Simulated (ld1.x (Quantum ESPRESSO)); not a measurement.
# Building the ultrasoft potential for Cr (Z = 24) (revPBE, scalar-relativistic).

The input file (ld1.x (Quantum ESPRESSO) 7.5):

```
&input
   title='Cr', zed=24., rel=1, dft='REVPBE', iswitch=3,
   config='[Ar] 3d5.5 4s0.5 4p0',
   nld=3, rlderiv=4.70, eminld=-2.0, emaxld=5.0, deld=0.02
 /
 &inputp
   pseudotype=3, tm=.true., lloc=-1, rcloc=2.85,
   nlcc=.true., rcore=1.40,
   which_augfun='PSQ', rmatch_augfun=1.15,
   file_pseudopw='Cr.UPF', file_wfcaegen='ae.wfc', file_wfcncgen='nc.wfc', file_beta='beta', file_chi='chi', file_wfcusgen='us.wfc'
 /
6
4S  1  0   0.50   0.00  1.60  2.25  0.0
4S  1  0   0.00   0.25  1.60  2.25  0.0
4P  2  1   0.00   0.00  3.40  4.35  0.0
4P  2  1   0.00   0.75  3.40  4.35  0.0
3D  3  2   5.50   0.00  1.45  1.85  0.0
3D  3  2   0.00   2.60  1.45  1.85  0.0
 &test
   configts(1)='3d5.5 4s0.5 4p0'
 /
```

Command:

```bash
ld1.x < Cr.in > Cr.out
```

The program printed (shortened: banner, matrices, multipoles, cross overlaps and the repeated all-electron block are left out):

```
[... start of the log left out ...]
     s(2S/2S) =  1.000000  <r> =   0.2930  <r2> =    0.1014  r(max) =   0.2428
     s(2P/2P) =  1.000000  <r> =   0.2598  <r2> =    0.0831  r(max) =   0.1988
     s(3S/3S) =  1.000000  <r> =   0.9033  <r2> =    0.9432  r(max) =   0.7764
     s(3P/3P) =  1.000000  <r> =   0.9690  <r2> =    1.1111  r(max) =   0.7961
     s(3D/3D) =  1.000001  <r> =   1.6447  <r2> =    4.1081  r(max) =   0.8474
     s(4S/4S) =  1.000000  <r> =   3.5499  <r2> =   14.8135  r(max) =   2.8135
     s(4P/4P) =  1.000000  <r> =   5.8011  <r2> =   40.9091  r(max) =   4.1973

     ------------------------ End of All-electron run ------------------------

     --------------------- Generating US pseudopotential ---------------------

      Generating local potential from pseudized AE potential:
      Matching radius rcloc =   2.8500

      Local pseudo, rcloc= 2.849 Estimated cut-off energy=     2.96 Ry

      Computing core charge for nlcc:

       r > 1.41 : true rho core
       r < 1.41 : rho core = a sin(br)/r    a=   4.42  b=   1.87

      Integrated core pseudo-charge :   4.48
      Wfc-us  4S rcutus= 2.275  Estimated cut-off energy=    23.30 Ry
      Wfc-us  4S rcutus= 2.275  Estimated cut-off energy=     8.67 Ry
      Wfc-us  4P rcutus= 4.358  Estimated cut-off energy=     3.96 Ry
      Wfc-us  4P rcutus= 4.358  Estimated cut-off energy=     7.60 Ry
      Wfc-us  3D rcutus= 1.863  Estimated cut-off energy=    33.12 Ry
      Wfc-us  3D rcutus= 1.863  Estimated cut-off energy=    28.60 Ry

 %%%%%%%%%%%%%%%%%%%%%%%%%%%%%%%%%%%%%%%%%%%%%%%%%%%%%%%%%%%%%%%%%%%%%%%%%%%%%%
     Error in routine find_q (1):
     problem finding q
 %%%%%%%%%%%%%%%%%%%%%%%%%%%%%%%%%%%%%%%%%%%%%%%%%%%%%%%%%%%%%%%%%%%%%%%%%%%%%%

     stopping ...
```

The run stopped because no Bessel wave vectors were found that match the logarithmic derivative at the chosen radius.

The run took about 0.15 s on one core of a shared server CPU.
